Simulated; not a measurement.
AsBH6 (SMILES B.[AsH3]) moved off its minimum; all values from the program, cores frozen in correlated methods.
(charge 0, multiplicity 1)
```xyz
8

B      0.55223     1.39728     0.93645
H      1.69887     1.12598     1.02341
H      0.26778     2.27613     0.22686
H     -0.09719     1.27233     1.96744
As    -0.07562    -0.29253    -0.18012
H      0.46773    -0.53241    -1.54321
H     -1.56919    -0.31160    -0.53983
H      0.04450    -1.67376     0.38974
```

Forces at B3LYP/def2-TZVPP (eV/Å):

```csv
atom,Fx,Fy,Fz
B1,-0.310,-0.920,0.760
H2,0.503,0.105,0.147
H3,-0.208,0.632,-0.481
H4,0.241,0.065,-0.445
As5,-0.914,0.520,0.281
H6,0.207,-0.113,-0.371
H7,0.441,-0.120,0.074
H8,0.039,-0.168,0.036
```

Give the forces (eV/Å), the total energy and the dipole at CCSD(T)/cc-pVTZ.


| atom | Fx | Fy | Fz |
|---|---|---|---|
| B1 | -0.364 | -1.046 | 0.705 |
| H2 | 0.605 | 0.093 | 0.159 |
| H3 | -0.230 | 0.716 | -0.542 |
| H4 | 0.201 | 0.059 | -0.382 |
| As5 | -0.959 | 0.507 | 0.268 |
| H6 | 0.226 | -0.089 | -0.360 |
| H7 | 0.469 | -0.096 | 0.097 |
| H8 | 0.053 | -0.144 | 0.055 |
Energy -2262.7264 hartree, dipole 3.88 D.
